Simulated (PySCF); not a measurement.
Species: NbCpOF2, C₅H₅F₂NbO (singlet state).
Bonds: Nb1–C2, Nb1–C3, Nb1–C4, Nb1–C5, Nb1–C6, Nb1–O12, Nb1–F13, Nb1–F14, C2–C3, C2–C6, C3–C4, C4–C5, C5–C6. Hydrogens: H7 on C2; H8 on C3; H9 on C4; H10 on C5; H11 on C6.

Probes without a nucleus sit at each ring's centroid and 1 Å off its mean plane on both sides; NICS is minus the shielding there, NICSzz its component along the normal. Level: GIAO KT2/pcSseg-1 (def2-TZVP on Nb) (PySCF, non-relativistic apart from core potentials, gas phase) on the PBE0-D3(BJ)/def2-SVP geometry, one conformer. Atoms past krypton carry core potentials. Spin–orbit coupling is left out although an atom past zinc is present.

Ring bond lengths (Å): C2–C3 1.413, C3–C4 1.421, C4–C5 1.417, C5–C6 1.419, C6–C2 1.416.

Task: Give the NICS values of each ring in ppm.

Result: 
```json
{"ring": "C2–C3–C4–C5–C6", "type": "5-membered carbocycle", "NICS(0)": "-14.9", "NICS(1), two faces": "-23.4 / -9.4", "NICS(1)zz, two faces": "-14.7 / -25.9", "rms pucker (Å)": "0.01", "centre to ring atoms, mean (Å)": "1.21"}
```

Task: What can be read from them?

Result: 
- C2–C3–C4–C5–C6: mean NICS(1)zz -20.3 ppm, shielded. C2, C3, C4, C5, C6 have four or more neighbours, so the value isn't read as a sign of a π ring current. The two faces differ by 11.2 ppm, so no symmetry operation interchanges them.

Task: What is the mean of the two in-plane components of NICS at the first NICS(1) probe listed for ring C2–C3–C4–C5–C6, 1 Å off the ring?

Result: The isotropic value is a third of the trace: (3 × -23.4 − (-14.7))/2 = -27.7 ppm.

Task: Give the inner angles of the rings.

Result: 
- C2–C3–C4–C5–C6: C2 107.8°, C3 108.3°, C4 107.9°, C5 107.8°, C6 108.3°; sum 540.0° against 540° for a flat convex ring.

Task: How shielded are the nuclei of the rings and their hydrogens (means over atoms taken as equivalent)?

Result: 
| atoms | environment | σ isotropic (ppm) |
| --- | --- | --- |
| C2 (×5) | carbon bonded to 2 C, Nb and H | 73.3 |
| H7 (×5) | hydrogen on carbon | 24.75 |

Task: How do the values depend on the level or the medium?

Result: 
```tsv
level	NICS(0), C2–C3–C4–C5–C6	mean NICS(1)zz, C2–C3–C4–C5–C6
KT2/pcSseg-1 (def2-TZVP on Nb), gas	-14.9	-20.3
PBE0/pcSseg-1 (def2-TZVP on Nb), gas	-15.4	-21.4
```

The geometry is the same throughout.

Wall time of the runs with 14 atoms in the input: PBE0/pcSseg-1 Nb:def2-TZVP NMR shielding, 1.9 min; KT2/pcSseg-1 Nb:def2-TZVP NMR shielding, 2.4 min. They ran on one thread of Intel Xeon at 2.5 GHz. This isn't a like-for-like benchmark. The hosts were shared, so the times are rough.
